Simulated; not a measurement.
Trend from Cr to Sg: ionisation energy by Delta-SCF between NIST ground configurations, and size. Method: scalar-relativistic Kohn-Sham, PBE, spin-polarised, spherical densities, point nucleus; open shells are filled with parallel spins first (spin-orbit coupling, left out, can overturn this in heavy ions); computed with a radial shooting solver on a logarithmic mesh with Libxc functionals.

species      configuration  configuration of the ion  IE (eV)  NIST (eV)       kind  outermost  <r> outermost (bohr)  r at 0.001 e/bohr^3 (bohr)
Cr            [Ar] 3d5 4s1                  [Ar] 3d5    7.396      6.767       exp.         4s                  3.32                        4.40
Mo            [Kr] 4d5 5s1                  [Kr] 4d5    7.458      7.092       exp.         5s                  3.48                        4.63
W        [Xe] 4f14 5d4 6s2         [Xe] 4f14 5d4 6s1    7.533      7.864       exp.         6s                  3.33                        4.78
Sg       [Rn] 5f14 6d4 7s2         [Rn] 5f14 6d3 7s2    8.318        7.8  semi-emp.         7s                  3.09                        4.78

Reference values: NIST Atomic Spectra Database (exp. = measured, semi-emp. = semi-empirical, theory = theoretical value adopted there). Open shells are spherical and high-spin; term and fine-structure splittings are not resolved. Spin-orbit splitting is averaged out at the scalar-relativistic level.

Timing: 8 timed runs behind this took 0.16 to 0.47 s of wall time each (median 0.28 s), on one thread (processor not recorded).
